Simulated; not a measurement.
Values are calculated unless marked as measured or tabulated.
Bk IV, 94 electrons, occupied as [Rn] 5f8. Level of theory: scalar-relativistic Kohn-Sham, PBE, spin-polarised, spherical densities, point nucleus; open shells are filled with parallel spins first (spin-orbit coupling, left out, can overturn this in heavy ions) (a radial shooting solver on a logarithmic mesh with Libxc functionals).

Normalised radial functions P(r) = r R(r), r in bohr:

r	6s up
0.0006951	0.0663
0.000927	0.0788
0.001246	0.0932
0.001662	0.1081
0.002235	0.1233
0.002981	0.1360
0.004008	0.1438
0.005388	0.1418
0.007187	0.1245
0.009662	0.0847
0.01289	0.0207
0.01733	-0.0673
0.02311	-0.1563
0.03107	-0.2118
0.04177	-0.1774
0.05572	-0.0280
0.07491	0.1899
0.09991	0.2996
0.1343	0.1290
0.1792	-0.2414
0.2409	-0.4061
0.3238	-0.0201
0.4319	0.5167
0.5807	0.4540
0.7745	-0.2954
1.041	-0.9773
1.389	-0.9909
1.867	-0.5648
2.511	-0.1880
3.348	-0.0361
4.502	-0.0031

6s up: eigenvalue -83.788 eV, 5 radial nodes at r = 0.0139, 0.0580, 0.149, 0.327, 0.701 bohr, <r> = 1.31 bohr, 90 % of the charge inside 1.85 bohr.

Time and hardware: the calculation behind this needed 0.48 s (wall time) on one thread (processor not recorded).
